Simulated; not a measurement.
Several starts with the same atoms were relaxed. Al2H2O2. Multiplicity 1 throughout.

A. [O]=[Al][AlH][OH]
B. [OH][AlH][O][Al]
C. [O]=[Al][O][AlH2]
D. [OH][Al]([OH])[Al]
E. [O]1[AlH][O][AlH]1

Task: From which guess does PBE0/def2-TZVP, restricted reach the lowest energy?

Result: E (final structure: same bonds; D2h).

|  | first stationary point | final structure | point group | ΔE (kcal/mol) |
|---|---|---|---|---|
| A | minimum | same bonds | Cs | 76.5 |
| B | minimum | same bonds | Cs | 5.8 |
| C | minimum | same bonds | C2v | 54.1 |
| D | minimum | same bonds | C2v | 56.9 |
| E | minimum | same bonds | D2h | 0.0 |

ΔE is the electronic energy of the final structure above the lowest one found. Bonds are judged by distance (1.2 times the sum of covalent radii, 1.32 for bridging hydrogen, 1.5 where pieces are held stiffly; atoms across a flat four-ring of two O, N, S or halogen bridges, and doubly bridged s-block atoms, are not joined). An optimiser finds the nearest stationary point, so a lower structure may exist. Each isomer stands in the conformation that its start led to.
